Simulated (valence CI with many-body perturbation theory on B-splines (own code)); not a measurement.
# Hyperfine factors and g values of Bk32+

Computed by configuration interaction combined with many-body perturbation theory (CI+MBPT): five valence electrons over a frozen Dirac-Fock core [Kr] 4d10 4f14, a basis of 11 s, 11 p, 10 d, 8 f, 5 g, 2 h functions for each j, with the one-electron correlation potential Σ1 (screened to all orders), the two-electron term Σ2, the three-electron term Σ3, Breit, model QED; selected single and double excitations, second order for the rest, scaled by the run's own slope (own B-spline code, finite nucleus).

No measured spectrum was set against this ion. As an estimate, large intervals hold to a few tenths of a per cent, small ones and those within an open d or f shell to about a per cent. Among the levels kept, up to 260 cm⁻¹ of a level comes from second order outside the variational space, and about a tenth of that is noise between levels of different J, which matters for small intervals. The list stops below the first excitations out of the core.

A/g_I is the dipole constant over the nuclear g factor μ/I (μ in nuclear magnetons, uniformly magnetised nucleus), B/Q the quadrupole constant per barn. Both hold the static response of the core; the bare values leave it out. Large factors of s and p1/2 electrons are usually good to 5 to 10 %; those of open d and f shells near neutrality can be off by tens of per cent, and small factors of p3/2, d and f electrons come from cancelling terms and can be off by a factor of two or in sign, in half-filled shells by more. B is blank for J = 1/2, where it vanishes, and for nearly pure S terms. Energies count from the lowest level.

Levels are named by their leading jj configuration (3d3/2^4 stands for four electrons in 3d with j = 3/2), which in mixed levels can hold well under half, so a name can repeat and another be missing.

```csv
Level,E (cm⁻¹),g,A/g_I (MHz),A/g_I bare,B/Q (MHz/b),B/Q bare
(5s^2 5p1/2^2 5p3/2) J=3/2,0,1.352,37900,34600,84300,80100
(5s^2 5p1/2 5p3/2^2) J=3/2,765310,1.462,-83900,-82900,8430,8060
(5s^2 5p1/2 5p3/2^2) J=5/2,794370,1.197,162000,154000,28.8,57.0
(5s^2 5p1/2 5p3/2^2) J=1/2,832020,0.661,655000,630000,,
(5s^2 5p1/2^2 5d3/2) J=3/2,967660,0.788,18200,17400,14100,12600
(5s^2 5p1/2^2 5d5/2) J=5/2,1144400,1.211,14000,13200,6830,5280
(5s 5p1/2^2 5p3/2^2) J=5/2,1393700,1.469,390000,373000,24500,23400
(5s 5p1/2^2 5p3/2^2) J=1/2,1472700,2.070,1810000,1740000,,
(5s 5p1/2^2 5p3/2^2) J=3/2,1480400,1.183,-306000,-297000,-16600,-15900
(5s^2 5p3/2^3) J=3/2,1603100,1.314,39500,36400,-93100,-88500
```

Timing: a run of the calculation behind this took 2.1 min on one thread of Arm Neoverse V2. The host was shared with other jobs.
